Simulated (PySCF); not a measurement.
## Nuclear quadrupole coupling in `FC[C@@H]1C[O][GeH2][O]1`

Compound: C₃H₇FGeO₂.
Cartesian coordinates in Å at the PBE0-D3(BJ)/def2-SVP level; atoms count from 1:
```xyz
14
C3H7FGeO2 angstrom
F     -2.3257    0.7860    1.2391
C     -1.8503   -0.1196    0.3246
C     -0.3518   -0.2563    0.4788
C      0.3929    1.0763    0.3020
O      1.7349    0.8044   -0.0410
Ge     1.7779   -0.7239   -0.9652
O      0.0995   -1.1606   -0.5099
H     -2.3420   -1.0927    0.4835
H     -2.0841    0.2322   -0.6952
H     -0.1299   -0.6577    1.4883
H     -0.1006    1.6725   -0.4926
H      0.3683    1.6661    1.2303
H      2.8475   -1.6565   -0.3825
H      1.8584   -0.5440   -2.4881
```

Field gradients from the PBE0/pcSseg-1 density (PySCF, non-relativistic), principal values in atomic units, ordered |Vxx| ≤ |Vyy| ≤ |Vzz|:

```json
{"atom": "O5", "Vxx": "-0.1731", "Vyy": "-1.5344", "Vzz": "1.7075"}
{"atom": "Ge6", "Vxx": "-0.5261", "Vyy": "-1.4029", "Vzz": "1.9290"}
{"atom": "O7", "Vxx": "-0.1774", "Vyy": "-1.5198", "Vzz": "1.6972"}
```

Task: Find the asymmetry η = (Vxx − Vyy)/Vzz and the couplings χ = eQV/h (234.96 MHz × Q in barn × V in au), with Q(17O) = −0.0256 b, Q(73Ge) = −0.196 b.

Result: 
```tsv
atom	environment	nucleus	η	χzz (MHz)	χxx (MHz)	χyy (MHz)
O5	oxygen bonded to C and Ge	17O	0.80	-10.27	1.04	9.23
Ge6	germanium bonded to 2 O and 2 H	73Ge	0.45	-88.83	24.23	64.61
O7	oxygen bonded to C and Ge	17O	0.79	-10.21	1.07	9.14
```

Task: What is Vzz at O7 in SI units (1 au = 9.71736 × 10²¹ V/m²)?

Result: 1.6972 au = 16.492 × 10²¹ V/m².

Task: And the gradient at the other heavy atoms, for which no coupling is worked out here?

Result: 
| atom | environment | Vzz (au) | η |
| --- | --- | --- | --- |
| F1 | alkyl fluorine | 3.065 | 0.04 |
| C2 | sp3 C–F carbon | 0.534 | 0.15 |
| C3 | sp3 carbon bound to oxygen | 0.361 | 0.08 |
| C4 | sp3 carbon bound to oxygen | 0.365 | 0.25 |

Were the hydrogens deuterons (Q(2H) = 0.00286 b), χzz would run from 88 kHz (H14 and H13) to 190 kHz (H12).

Geometry: PBE0-D3(BJ)/def2-SVP, one conformer, isolated molecule. The calculation is non-relativistic, for germanium too. The basis is small and wasn't made for field gradients, so the couplings can be 20 % off.

Timing: the PBE0/pcSseg-1 NMR shielding run behind this (14 atoms in its input) took 31 s of wall time on one thread of Arm Neoverse V1, with a peak memory of 0.87 GiB. The host was shared, so the time is rough.
